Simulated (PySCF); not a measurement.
## AlAt⁻ at LC-ωPBE

Level: LC-ωPBE. PySCF, scalar-relativistic core potentials, basis sets Al def2-SVPD, At def2-SVPD with ECP60.

| Item | Value |
| --- | --- |
| state | ²Π (doublet), unpaired electrons π ↑ |
| bond length | 2.888 Å |
| harmonic wavenumber | 184 cm⁻¹ |
| force constant | 0.479 mdyn/Å |
| rotational constant Be | 0.08452 cm⁻¹ |
| anharmonicity ωexe | 1.20 cm⁻¹ |
| vibration–rotation constant αe | 0.000654 cm⁻¹ |
| bond order (Mayer) | 0.62 |
| dipole moment (positive dipole points towards At; it is taken about the centre of mass and depends on that origin) | 5.61 D |

Spin–orbit coupling is left out, which matters for elements this heavy, above all for dissociation energies. The state is the lowest determinant that a PBE0 search found; another state may lie lower at other levels.
